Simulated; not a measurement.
Basis sets compared for AlSe3. The state is a doublet with charge 0. Geometry PBE-D4/def2-SVP. The program on 2 threads of AMD EPYC 7R13 on a shared host; times are rough, and most runs start from earlier orbitals.

Cartesian coordinates in Å:
```
Al 0.277 0.360 -0.164
Se 0.049 -1.936 0.431
Se 1.339 1.929 -1.286
Se -1.665 -0.352 1.019
```

At PBE-D4/def2-SVP, PBE-D4/def2-TZVP, PBE-D4/def2-TZVPD, r2SCAN-D4/def2-TZVP and others the gap within one spin of the charge 0 doublet nearly closes, so an electron or hole may be smeared out by delocalisation error. The structure comes from a short search, and lower isomers may exist.

Binding counts from free atoms (Al doublet, Se triplet) in the same basis, without a counterpoise term.

```json
{"level": "PBE-D4/def2-SVP", "functions": "114", "energy (Eh)": "-7445.0296", "HOMO (eV)": "-5.60", "LUMO (eV)": "-5.57", "binding per atom (eV)": "2.70", "wall time": "3 s"}
{"level": "PBE-D4/def2-TZVP", "functions": "181", "energy (Eh)": "-7445.9982", "HOMO (eV)": "-5.69", "LUMO (eV)": "-5.66", "binding per atom (eV)": "2.69", "wall time": "6 s"}
{"level": "r2SCAN-D4/def2-TZVP", "functions": "181", "energy (Eh)": "-7447.1417", "HOMO (eV)": "-5.84", "LUMO (eV)": "-5.78", "binding per atom (eV)": "2.62", "wall time": "13 s"}
{"level": "PBE0-D4/def2-SVP", "functions": "114", "energy (Eh)": "-7445.2659", "HOMO (eV)": "-6.25", "LUMO (eV)": "-5.28", "binding per atom (eV)": "2.51", "wall time": "5.5 s"}
{"level": "PBE0-D4/def2-TZVP (with forces)", "functions": "181", "energy (Eh)": "-7446.2336", "HOMO (eV)": "-6.29", "LUMO (eV)": "-5.31", "binding per atom (eV)": "2.51", "wall time": "17 s"}
```

(1) Estimate the rows for PBE-D4/def2-TZVPD, r2SCAN-D4/def2-TZVPD, PBE0-D4/def2-TZVPD.

## Answers

(1) 
```
               level  functions  energy (Eh)  HOMO (eV)  LUMO (eV)  binding per atom (eV)  wall time
   PBE-D4/def2-TZVPD        214   -7445.9995      -5.71      -5.68                   2.69        9 s
r2SCAN-D4/def2-TZVPD        214   -7447.1429      -5.85      -5.79                   2.62       18 s
  PBE0-D4/def2-TZVPD        214   -7446.2348      -6.30      -5.32                   2.51       19 s
```
